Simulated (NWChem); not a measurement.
System: AlH5O; SMILES of its parts O.[AlH3]

NWChem input:

```
start job
memory heap 200 mb stack 900 mb global 1100 mb
geometry units angstroms noautoz
  Al     0.037447    -0.783296     0.024695
  H      1.216805    -1.229796    -0.950705
  H      0.274733    -0.898469     1.608225
  H     -1.473065    -0.891052    -0.508059
  O      0.117854     1.273353    -0.034863
  H      0.265813     1.628222     0.858326
  H     -0.731333     1.632100    -0.344352
end
basis spherical
  * library 6-31+g*
end
dft
  xc b3lyp
  iterations 150
end
tddft
  cis
  nroots 6
end
task tddft energy
```

Output (shortened):

```
             Northwest Computational Chemistry Package (NWChem) 7.3.0
             --------------------------------------------------------

 C1  symmetry detected

                             Geometry "geometry" -> ""
                             -------------------------

 Output coordinates in angstroms (scale by  1.889725989 to convert to a.u.)

  No.       Tag          Charge          X              Y              Z
 ---- ---------------- ---------- -------------- -------------- --------------
    1 Al                  13.0000    -0.00000868     0.79266937     0.00915057
    2 H                    1.0000     0.00321179     1.22397083     1.54395394
    3 H                    1.0000     1.37067293     0.91243000    -0.81790810
    4 H                    1.0000    -1.37404556     0.91219918    -0.81232368
    5 O                    8.0000     0.00004903    -1.26487623     0.08867214
    6 H                    1.0000     0.78108563    -1.61726698    -0.37112460
    7 H                    1.0000    -0.78120418    -1.61702500    -0.37093212

 Effective nuclear repulsion energy (a.u.)      60.1989704791

                                 NWChem DFT Module
                                 -----------------

 Summary of "ao basis" -> "ao basis" (spherical)
 ------------------------------------------------------------------------------
       Tag                 Description            Shells   Functions and Types
 ---------------- ------------------------------  ------  ---------------------
 Al                         6-31+g*                 10       22   5s4p1d
 H                          6-31+g*                  2        2   2s
 O                          6-31+g*                  8       18   4s3p1d

            General Information
            -------------------
          SCF calculation type: DFT
          Wavefunction type:  closed shell.
          No. of atoms     :     7
          No. of electrons :    26
           Alpha electrons :    13
            Beta electrons :    13
          Charge           :     0
          Spin multiplicity:     1
          Use of symmetry is: off; symmetry adaption is: off
          Maximum number of iterations: 150
          AO basis - number of functions:    50
                     number of shells:    28
          Convergence on energy requested:  1.00D-06
          Convergence on density requested:  1.00D-05
          Convergence on gradient requested:  5.00D-04

[...]

                                NWChem TDDFT Module
                                -------------------

            General Information
            -------------------
           No. of orbitals :     100
            Alpha orbitals :      50
             Beta orbitals :      50
        Alpha frozen cores :       0
         Beta frozen cores :       0
     Alpha frozen virtuals :       0
      Beta frozen virtuals :       0
         Spin multiplicity :       1
    Number of AO functions :      50
        Use of symmetry is : off
      Symmetry adaption is : off
         Schwarz screening :  0.10D-07

              XC Information
              --------------
                  B3LYP Method XC Potential
              Hartree-Fock (Exact) Exchange   0.20
                 Slater Exchange Functional   0.80 local
             Becke 1988 Exchange Functional   0.72 non-local
       Lee-Yang-Parr Correlation Functional   0.81
           VWN I RPA Correlation Functional   0.19 local

             TDDFT Information
             -----------------
          Calculation type : Tamm-Dancoff TDDFT
         Wavefunction type : Restricted singlets & triplets
          No. of electrons :      26
           Alpha electrons :      13
            Beta electrons :      13
              No. of roots :       6
          Max subspacesize :    5200
            Max iterations :     100
               Target root :       1
           Target symmetry : none
      Symmetry restriction : off
                 Algorithm : Optimal
        Davidson threshold :  0.10D-03

    6 smallest eigenvalue differences (eV)
--------------------------------------------------------
  No. Spin  Occ  Vir  Irrep   E(Occ)    E(Vir)   E(Diff)
--------------------------------------------------------
    1    1   13   14 a        -0.272    -0.050     6.046
    2    1   12   14 a        -0.278    -0.050     6.192
    3    1   13   15 a        -0.272     0.022     8.012
    4    1   12   15 a        -0.278     0.022     8.158
    5    1   13   16 a        -0.272     0.030     8.215
    6    1   12   16 a        -0.278     0.030     8.361
--------------------------------------------------------

  Entering Davidson iterations
  Restricted singlet excited states

  Iter   NTrls   NConv    DeltaV     DeltaE      Time
  ----  ------  ------  ---------  ---------  ---------
    1      6       0     0.35E-01   0.10+100        2.8
    2     12       0     0.15E-01   0.47E-02        2.7
    3     18       0     0.12E-01   0.16E-02        2.6
    4     24       1     0.43E-02   0.55E-03        2.7
    5     29       5     0.33E-02   0.15E-03        2.7
    6     30       5     0.23E-02   0.63E-04        1.5
    7     31       5     0.56E-03   0.13E-04        1.6
    8     32       5     0.10E-03   0.54E-06        1.7
    9     33       6     0.76E-04   0.12E-07        1.7
  ----  ------  ------  ---------  ---------  ---------
  Convergence criterion met

  Ground state a        -320.655085863416 a.u.

  ----------------------------------------------------------------------------
  Root   1 singlet a              0.190228238 a.u.                5.1764 eV
  ----------------------------------------------------------------------------
     Transition Moments    X -0.00024   Y  0.15673   Z  0.20301
     Dipole Oscillator Strength                    0.0083416882
     Electric Quadrupole                           0.0000000446
     Magnetic Dipole                               0.0000015585
     Total Oscillator Strength                     0.0083432912

[...]
```

Level: B3LYP/6-31+G* (spherical d), TDA. Geometry: optimised at B3LYP/6-31G* (spherical d).
